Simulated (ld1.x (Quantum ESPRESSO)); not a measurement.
Scattering properties, PAW potential for Lr

- Element: lawrencium
- Generator: ld1.x (Quantum ESPRESSO) 7.5
- Type: PAW
- Functional: PBE
- Relativity: fully relativistic
- Frozen core: [Xe] 4f14 5d10 6s2
- Valence charge: 23
- Reference configuration: 5f14 6p6 6d0 7s1 7p2
- Partial waves: 7s (bound): rcut 2.45, rcutus 3.25 bohr; 7s channel at 1.95 Ry: rcut 2.45, rcutus 3.25 bohr; 6p (bound): rcut 1.95, rcutus 2.05 bohr; 7p (bound): rcut 1.95, rcutus 2.05 bohr; 6d (bound, empty): rcut 2.60, rcutus 3.50 bohr; 6d channel at 0.95 Ry: rcut 2.60, rcutus 3.50 bohr; 5f (bound): rcut 1.50, rcutus 1.65 bohr; 5f channel at 3.6 Ry: rcut 1.50, rcutus 1.65 bohr
- Local potential: all-electron potential smoothed inside 2.05 bohr (lloc = -2)
- Core correction: a·sin(br)/r model core, default radius (ld1.x builds one for every PAW set, though the input has nlcc=.false.)
- Augmentation charge: BESSEL, radius 1.45 bohr

Open shells are filled in proportion to 2j + 1 (rel_dist='average').

The phase is arctan(r·u′/u) with u = r·R(r), unwrapped; energies in Ry, scanned from -5 to 5 Ry. A pole is an energy at which the radial function vanishes at the test radius. The pseudo phase is shifted by a multiple of π to meet the all-electron one at the reference energy, and phase errors are pseudo minus all-electron; the curves can meet again beyond the range given. Levels narrower than the energy grid can be missing from the lists of poles.

Task: For each channel, where are the poles, and over which energies does the pseudopotential scatter like the atom?

Result:

| channel | radius (bohr) | reference energy (Ry) | poles, all-electron | poles, pseudo | unbroken range about the reference energy with phases within 0.05 rad | phase error 1 Ry above the reference energy (rad) |
| --- | --- | --- | --- | --- | --- | --- |
| s | 3.80 | -0.55 | 0.04, 4.12 | 0.04, 4.04 | the whole range | +0.001 |
| p1/2 | 3.80 | -0.26 | 0.73 | 0.73, 4.84 | below 2.4 | -0.000 |
| p3/2 | 3.80 | -0.17 | -2.18, 1.36 | -2.18, 1.35 | below 3.1 | -0.000 |
| d3/2 | 3.80 | -0.34 | -0.12, 2.89 | -0.12, 2.68 | below 3.1 | -0.001 |
| d5/2 | 3.80 | -0.28 | -0.01, 3.06 | -0.07, 2.59 | -0.3 to -0.2 | -0.008 |
| f5/2 | 3.80 | -1.26 | -1.26, 1.93 | -1.26, 1.93 | the whole range | +0.000 |

The ghost test of this file was not conclusive.

Phases in the p1/2 channel:

```
E (Ry)  all-electron  pseudo
 -5.00         1.446   1.446
 -4.48         1.438   1.438
 -3.96         1.427   1.427
 -3.44         1.421   1.421
 -2.92         1.401   1.401
 -2.40         1.379   1.379
 -1.88         1.344   1.344
 -1.36         1.281   1.281
 -0.84         1.122   1.122
 -0.32         0.091   0.091
  0.20        -1.353  -1.353
  0.72        -1.568  -1.568
  1.24        -1.675  -1.675
  1.76        -1.797  -1.801
  2.28        -2.140  -2.167
  2.80        -3.920  -3.994
  3.32        -4.474  -4.491
  3.84        -4.602  -4.613
  4.36        -4.663  -4.673
  4.88        -4.704  -4.715
```

Time and hardware: the calculation behind this took 3.5 s of wall time on one thread (processor not recorded).
